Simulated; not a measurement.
Problem. The table gives one normalised radial function P(r) = r R(r) (large component) of At+ in [Hg] 6p4 (r in bohr). All-electron calculation, Dirac Kohn-Sham, PBEsol, spin-unpolarised, spherical densities, point nucleus; open shells fill j = l - 1/2 first. Program: a radial shooting solver on a logarithmic mesh with Libxc functionals.

r           P
0.003524   0.0195
0.004891   0.0283
0.006736   0.0406
0.009351   0.0580
0.01288    0.0797
0.01788    0.1040
0.02462    0.1214
0.03417    0.1163
0.04706    0.0683
0.06533   -0.0321
0.08997   -0.1409
0.1249    -0.1617
0.172     -0.0149
0.2388     0.2028
0.3315     0.2005
0.4565    -0.1059
0.6336    -0.3733
0.8726    -0.1954
1.211      0.3299
1.668      0.7154
2.316      0.7148
3.189      0.4442
4.427      0.1671
6.097      0.0368
8.463      0.0036
11.65      0.0001
16.18      0.0000

Which n and l does it have? It may be an empty orbital.

Solution. n = 6, l = 1: the number of nodes gives n - l - 1 = 4, the rise at small r points to l (for j = l - 1/2 the large component starts as r^gamma with gamma = sqrt(l^2 - (Z/c)^2) = 0.78 and the r^(l+1) term takes over further out; the orbital of l - 1 with the same j starts with the same power, but with a larger coefficient, and does not steepen), and the extent must fit the shell. The curve is that of 6p1/2; the two j differ most near the nucleus, where j = l - 1/2 has the larger amplitude, and in heavy atoms j = l - 1/2 is also the more compact. 6p1/2: eigenvalue -16.678 eV, 4 radial nodes at r = 0.0596, 0.176, 0.416, 0.996 bohr, <r> = 2.28 bohr, 90 % of the charge inside 3.34 bohr.

Timing: the calculation behind this took 0.25 s (wall time) on one thread (processor not recorded).
